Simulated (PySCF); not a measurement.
# How methods differ on the ionisation energy of Sg⁷⁸⁺

Sg⁷⁸⁺ [Ar] 3d10 → Sg⁷⁹⁺ [Ar] 3d9 [3d3/2^4 3d5/2^5, M_J = 5/2], as a difference of total energies. All numbers are calculated (PySCF 2.14, the two-component X2C-1e Hamiltonian, in an even-tempered Gaussian basis (15 s from 31 bohr⁻², ratio 2.8; 13 p from 41 bohr⁻², ratio 2.8; 8 d from 41 bohr⁻², ratio 2.8; 3 f from 140 bohr⁻², ratio 3)). Correlated levels: [Ne] frozen; the 60 highest virtual spinors dropped. "Screened" scales the spin-orbit matrix elements by Boettger's factors to mimic the two-electron term; Breit and QED terms are absent.

| method | ionisation energy (eV) |
| --- | --- |
| GHF (spin-free) | 10832.9 |
| GMP2 (spin-free) | 10834.3 |
| GHF (screened spin-orbit) | 10682.1 |
| GMP2 (screened spin-orbit) | 10683.5 |

Breit and QED terms and the two-electron picture change are absent.

The spin-free rows lack the spin-orbit shift.

For comparison: 10680 ± 120 eV (theoretical estimate listed by NIST; NIST Atomic Spectra Database, ionization energies).
